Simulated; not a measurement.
Values are calculated unless marked as measured or tabulated.
Fl I, 114 electrons, occupied as [Rn] 5f14 6d10 7s1 7p3 (a chosen configuration; the ground configuration is not known). Level of theory: Dirac Kohn-Sham, B86b exchange with PBE correlation, spin-unpolarised, spherical densities, finite nucleus; open shells are shared between the two j in proportion to 2j + 1; Fermi nuclear charge, rms radius 6.1 fm (estimated from 0.836 A^(1/3) + 0.57 fm) (a radial shooting solver on a logarithmic mesh with Libxc functionals).

Radial electron density D(r) = 4 pi r^2 rho(r):

r (bohr)  D(r) (e/bohr)
0.001903          142.5
0.002233          158.5
0.002642          174.8
0.0031            188.8
0.003668          200.8
0.004304          208.8
0.005051          212.5
0.005975          211.2
0.007011          205.4
0.008228          196.3
0.009733          185.6
0.01142           177.6
0.0134            175.1
0.01586           180.9
0.01861           194.3
0.02184           211.7
0.02583           227.1
0.03031           231.8
0.03557           223.8
0.04208           206.7
0.04938           194.2
0.05795           196.6
0.06855           215.8
0.08044           234.3
0.09516           232.3
0.1117            205.6
0.131             175.1
0.155             166.3
0.1819            179.9
0.2135            185.5
0.2525            158.6
0.2963            114.7
0.3478            84.00
0.4114            77.51
0.4828            79.08
0.5665            71.74
0.6702            55.33
0.7865            40.35
0.9229            30.01
1.092             22.68
1.281             17.02
1.503             12.10
1.779             7.929
2.087             5.041
2.469             3.038
2.897             1.865
3.4               1.150
4.022            0.6834
4.72             0.3928
5.539            0.2031
6.552           0.08704
7.689           0.03238
9.023          0.009725
10.67          0.002093
12.53         0.0003583

D(r) has 5 maxima, at r = 0.00530, 0.0298, 0.0864, 0.205, 0.471 bohr, and minima at 0.0131, 0.0522, 0.149, 0.398 bohr, inside which lie 2.29, 10.47, 30.23, 63.49 electrons.

Time and hardware: the calculation behind this took 0.26 s (wall time) on one thread (processor not recorded).
